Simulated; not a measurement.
Calculated with an electronic-structure code (gas phase, PBE0-D4/def2-TZVP geometries, no zero-point term in ΔE). CCSD(T)/CBS is the MP2 limit (def2-TZVPP, def2-QZVPP) plus CCSD(T) − MP2 in def2-TZVPP, frozen cores. This one scheme is used for every species. Functionals use def2-TZVPP. HSE06 is defined as in plane-wave codes. One conformer a species, not always the lowest.

`CB(C)OC=O` + H₂S → `CB(C)S` + `O=CO`  (ligand exchange at a B–O bond)

`CB(C)OC=O`:

Z-matrix (Å, degrees):
```
C
B 1 1.562
H 1 1.091 2 113.9
H 1 1.094 2 111.2 3 -124.2
H 1 1.098 2 108.7 3 120.2
C 2 1.561 1 123.1 3 167.3
O 2 1.397 1 114.8 3 -15.1
H 6 1.097 2 108.2 1 -95.8
H 6 1.092 2 114.2 1 147.0
H 6 1.092 2 111.7 1 21.9
C 7 1.343 2 126.2 1 167.2
O 11 1.191 7 126.0 2 -26.0
H 11 1.100 7 109.9 2 156.3
```

H₂S:

Cartesian coordinates in Å:
```
S 0.519 0.145 -0.306
H -0.014 -1.007 0.128
H -0.505 0.863 0.178
```

`CB(C)S`:

Cartesian coordinates in Å:
```
C 0.433 1.215 0.351
B -0.208 -0.206 0.184
C 0.034 -1.062 -1.107
S -1.232 -0.950 1.458
H 0.394 1.782 -0.585
H 1.499 1.084 0.576
H 0.005 1.826 1.148
H -0.332 -2.089 -1.058
H -0.462 -0.571 -1.954
H 1.099 -1.084 -1.361
H -1.230 0.057 2.348
```

`O=CO`:

Cartesian coordinates in Å:
```
O 0.867 -0.972 -0.297
C -0.110 -0.285 -0.285
O -0.279 0.797 0.479
H -1.005 -0.448 -0.902
H 0.527 0.907 1.005
```

CCSD(T)/CBS gives +0.19 eV.

Task: Another level gave +0.25 eV. Which?
A. CAM-B3LYP/def2-TZVPP
B. MP2/def2-TZVPP
C. CCSD(T)/def2-TZVPP
D. HSE06/def2-TZVPP

Result: A. CAM-B3LYP 0.25, MP2/def2-TZVPP 0.14, HSE06 0.08, CCSD(T)/def2-TZVPP 0.20 eV.

Largest T1 diagnostic among the species: 0.016.

Leaving LDA and LC-ωPBE aside and taking each functional with its dispersion term where it has one, the values, not all of them listed here, spread over 0.22 eV, from revPBE-D4 to CAM-B3LYP-D4. LDA lies +0.06 eV from PBE without D4. From BLYP to BHLYP (50 % exact exchange), in def2-TZVPP and without D4, ΔE moves by +0.10 eV.

CCSD(T)/CBS has its own doubt, a few kJ/mol and more with outer-core shells, so smaller differences from it don't rank the levels.

Wall-clock times of runs on species here (3 to 13 atoms): revPBE-D4/def2-TZVPP single point (4 runs), 0.15 to 3 s each on 2 to 4 threads; LC-wPBE/def2-TZVPP single point (2 runs), 1.6 to 3 s each on 2 to 4 threads; CAM-B3LYP-D4/def2-TZVPP single point (4 runs), 0.25 to 4.5 s each on 2 to 4 threads; PBE0-D4/def2-TZVP relaxation (4 runs), 0.6 to 57 s each on 2 to 4 threads; CCSD(T)/def2-TZVPP single point (4 runs), 0.3 s to 6 min each on 2 to 4 threads; CCSD(T)/def2-QZVPP single point (2 runs), 8 s to 8 min each on 2 threads. They ran on AMD EPYC or Arm Neoverse V1 (where recorded). Some hosts were shared, so the times are rough. The program was a development build.
